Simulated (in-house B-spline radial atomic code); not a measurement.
Ionisation energies with and without relativity, with size and susceptibility from the Dirac run. Dirac energy differences include first-order Breit, QED and recoil terms. NIST's values go from ground level to ground level; the uncertainty of those that are theory runs from under 0.1 % in few-electron ions to several per cent in heavy many-electron ones. Computed with a radial B-spline atomic code at the basis-set limit: non-relativistic Hartree-Fock and Dirac-Hartree-Fock, averages of the configuration (point nuclei without relativity, finite nuclei with it).

For ions that NIST doesn't list, the configuration is carried over from the isoelectronic series.

| ion | configuration | configuration after | ionisation non-relativistic (eV) | ionisation Dirac Breit and QED (eV) | tabulated value (eV) | radius at density 0.001 (bohr) | diamagnetic susceptibility (10⁻⁶ cm³/mol) |
| --- | --- | --- | --- | --- | --- | --- | --- |
| He+ | 1s1 | bare | 54.42 | 54.42 | 54.41777 | 1.961 | -0.59392 |
| Ne+ | [He] 2s2 2p5 | [He] 2s2 2p4 | 41.05 | 41.02 | 40.96297 | 2.578 | -5.346 |
| Hg+ | [Xe] 4f14 5d10 6s1 | [Xe] 4f14 5d10 | 14.45 | 17.09 | 18.75688 | 3.91 | -39.802 |
| Mt+ | [Rn] 5f14 6d6 7s2 | [Rn] 5f14 6d5 7s2 | - | 19.05 | - | 4.265 | -56.748 |

Run times: 13 timed runs behind this took 0.02 to 3 s of wall time each (median 0.21 s), on one thread (processor not recorded).
